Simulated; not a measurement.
`[F][GeH]1[CH2][O]1` + `C=N` → `C=[N][GeH]1[CH2][O]1` + H–F  (ligand exchange at a Ge–F bond)

Program: an electronic-structure code. Geometries: PBE0-D4/def2-TZVP. ΔE: electronic, gas phase. CBS: MP2 limit from def2 TZ/QZ plus the TZ coupled-cluster correction, frozen cores. This one scheme is used for every species. Functionals use def2-TZVPP. B3LYP here is the variant with VWN-RPA as its local correlation; programs differ in this. For Ge outer-core shells are correlated without core-valence functions, which leaves a few kJ/mol of doubt a bond. Scalar relativity is left out up to krypton. One conformer a species, not always the lowest.

`[F][GeH]1[CH2][O]1`:

Cartesian coordinates in Å:
```
F 0.802 -1.487 -1.473
Ge 0.480 -0.739 0.051
C -0.331 0.960 0.057
O -1.227 -0.170 0.175
H 0.968 -1.671 1.145
H -0.290 1.608 0.932
H -0.401 1.499 -0.888
```

`C=N`:

Cartesian coordinates in Å:
```
C -0.337 -0.193 0.041
N 0.552 0.605 0.443
H -0.316 -0.724 -0.918
H -1.201 -0.383 0.680
H 1.301 0.694 -0.245
```

`C=[N][GeH]1[CH2][O]1`:

```xyz
10

C    -1.016   -1.692   -0.324
N    -0.531   -0.947   -1.220
Ge    0.054    0.734   -0.740
C     1.184    1.006    0.757
O    -0.218    1.128    1.028
H    -1.350   -2.700   -0.596
H    -1.137   -1.407    0.730
H    -0.408    1.814   -1.709
H     1.667    0.138    1.209
H     1.756    1.927    0.865
```

H–F:

Z-matrix (Å, degrees):
```
F
H 1 0.920
```

```
             level  ΔE (kcal/mol)  difference from CCSD(T)/CBS
            PBE-D4           10.2                          1.0
           PBE0-D4           10.0                          0.8
           ωB97M-V           11.8                          2.6
            B2PLYP           12.0                          2.8
               PBE           11.6                          2.4
            r2SCAN           12.1                          2.9
              PBE0           11.2                          2.0
             B3LYP           13.4                          4.2
     HF/def2-TZVPP           15.1                          5.9
SCS-MP2/def2-TZVPP           10.6                          1.4
CCSD(T)/def2-TZVPP           10.0                          0.8
     HF/def2-QZVPP           15.6                          6.4
    MP2/def2-QZVPP            8.3                         -0.9
SCS-MP2/def2-QZVPP           10.4                          1.2
      HF/CBS(def2)           15.7                          6.5
     MP2/CBS(def2)            7.8                         -1.4
       CCSD(T)/CBS            9.2                            0
```

Largest T1 diagnostic among the species: 0.015.

In def2-TZVPP, CCSD(T) changes the Hartree–Fock value by −5.1 kcal/mol (the triples alone add −0.9 kcal/mol) and MP2 changes it by −6.5 kcal/mol. The D4 term adds −2.2 kcal/mol with B3LYP and −1.2 kcal/mol with PBE0; it sums over pairs of atoms, weighted by their polarisabilities, and B3LYP, whose exchange is more repulsive, gets the larger term.

CCSD(T)/CBS has its own doubt, a few kJ/mol and more with outer-core shells, so smaller differences from it don't rank the levels.

Wall-clock times of runs on species here (2 to 10 atoms): PBE0-D4/def2-TZVPP single point (4 runs), 0.15 to 3.1 s each on 2 to 4 threads; B97M-V/def2-TZVPP single point (3 runs), 0.45 to 9.5 s each on 2 threads; wB97M-V/def2-TZVPP single point (4 runs), 0.55 to 11 s each on 2 to 4 threads; CCSD(T)/def2-QZVPP single point (2 runs), 0.75 to 21 s each on 2 threads; MP2/def2-QZVPP single point (2 runs), 18 to 19 s each on 2 to 4 threads; CCSD(T)/def2-TZVPP single point (4 runs), 0.25 s to 1.8 min each on 2 to 4 threads. They ran on Arm Neoverse V1 or Intel Xeon Platinum 8488C (where recorded). Some hosts were shared with other jobs. The program was a development build.
